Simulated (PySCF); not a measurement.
Someone meant to run CASSCF/def2-SVP with five active orbitals (PySCF) on OPb (SMILES [O]=[Pb]), singlet, at a GFN2-xTB geometry (such geometries of metal compounds can be far from the true shape) (core potentials on Pb).

PySCF was given this input:
```python
from pyscf import gto, scf, mcscf
import numpy

mol = gto.M(
    atom='''
Pb   -0.00000000   -0.00000000   -0.17063352
O     0.00000000    0.00000000    1.74899359
''',
    basis='def2-svp',
    ecp={'Pb': 'def2-svp'},
    verbose=4,
)

mf = scf.RHF(mol)
mf.kernel()
mc = mcscf.CASSCF(mf, 5, 5)
mc.fix_spin_(ss=0.0)
mc.kernel()
occ = numpy.linalg.eigvalsh(mc.fcisolver.make_rdm1(mc.ci, mc.ncas, mc.nelecas))[::-1]
ss = mc.fcisolver.spin_square(mc.ci, mc.ncas, mc.nelecas)[0]
print('natural occupations', occ.round(4), ' <S^2>', round(ss, 4))
```

Output, abridged:

```
initial guess = minao
damping factor = 0
level_shift factor = 0
DIIS = <class 'pyscf.scf.diis.CDIIS'>
diis_start_cycle = 1
diis_space = 8
diis_damp = 0
SCF conv_tol = 1e-09
SCF conv_tol_grad = None
SCF max_cycles = 50
direct_scf = True
direct_scf_tol = 1e-13
Set gradient conv threshold to 3.16228e-05
Initial guess from minao.
init E= -242.002046349112
  HOMO = -0.85377051959975  LUMO = -0.56316119247495  gap/eV = 7.90788
cycle= 1 E= -266.267788337729  delta_E= -24.3  |g|= 1.18  |ddm|= 12.8
  HOMO = -0.178798865891117  LUMO = 0.0803749057912745  gap/eV = 7.05248
cycle= 2 E= -266.405380518068  delta_E= -0.138  |g|= 0.858  |ddm|=  2.7
  HOMO = -0.383117769676677  LUMO = 0.0272968570364956  gap/eV = 11.16795
cycle= 3 E= -266.527922638973  delta_E= -0.123  |g|= 0.425  |ddm|= 0.854
  HOMO = -0.362500306378134  LUMO = 0.0176739346622784  gap/eV = 10.34507
cycle= 4 E= -266.566613743231  delta_E= -0.0387  |g|= 0.0208  |ddm|= 0.32
  HOMO = -0.362909166695641  LUMO = 0.0209600854891241  gap/eV = 10.44561
cycle= 5 E= -266.566849923811  delta_E= -0.000236  |g|= 0.00602  |ddm|= 0.0679
  HOMO = -0.363589549376239  LUMO = 0.0208579561327822  gap/eV = 10.46135
cycle= 6 E= -266.566880993829  delta_E= -3.11e-05  |g|= 0.00172  |ddm|= 0.0244
  HOMO = -0.363235810425219  LUMO = 0.0207911053665356  gap/eV = 10.44990
cycle= 7 E= -266.566884078874  delta_E= -3.09e-06  |g|= 0.000964  |ddm|= 0.00531
  HOMO = -0.362791461204839  LUMO = 0.0207645575368065  gap/eV = 10.43709
cycle= 8 E= -266.5668854606  delta_E= -1.38e-06  |g|= 0.000249  |ddm|= 0.00456
  HOMO = -0.362675761538839  LUMO = 0.0207754458826896  gap/eV = 10.43424
cycle= 9 E= -266.566885558292  delta_E= -9.77e-08  |g|= 2.77e-05  |ddm|= 0.00131
  HOMO = -0.362663086749269  LUMO = 0.020773023206816  gap/eV = 10.43383
cycle= 10 E= -266.566885559192  delta_E= -9.01e-10  |g|= 5.47e-06  |ddm|= 0.000137
  HOMO = -0.362661318077065  LUMO = 0.0207732148017375  gap/eV = 10.43379
Extra cycle  E= -266.566885559191  delta_E= 1.65e-12  |g|= 6.62e-06  |ddm|= 8.87e-06
converged SCF energy = -266.566885559191
Traceback (most recent call last):
  File "input.py", line 18, in <module>
    mc.kernel()
  File "site-packages/pyscf/mcscf/mc1step.py", line 870, in kernel
  File "site-packages/pyscf/mcscf/casci.py", line 875, in check_sanity
  File "site-packages/pyscf/mcscf/casci.py", line 825, in ncore
AssertionError
```

Question: What went wrong, and how is it mended?

Answer: The active electrons leave an odd number for the core. The run stops with an error: `AssertionError`. Mend: an even number of active electrons, here 4.
```diff
 mf.kernel()
-mc = mcscf.CASSCF(mf, 5, 5)
+mc = mcscf.CASSCF(mf, 5, 4)
 mc.fix_spin_(ss=0.0)
```
The mended run converges to -266.65148 Eh. This active space takes in only one of the two degenerate occupied π orbitals, so the solution breaks the molecule's cylindrical symmetry (natural occupations 1.953, 1.865, 0.132, 0.047, 0.003, with no degenerate pair).
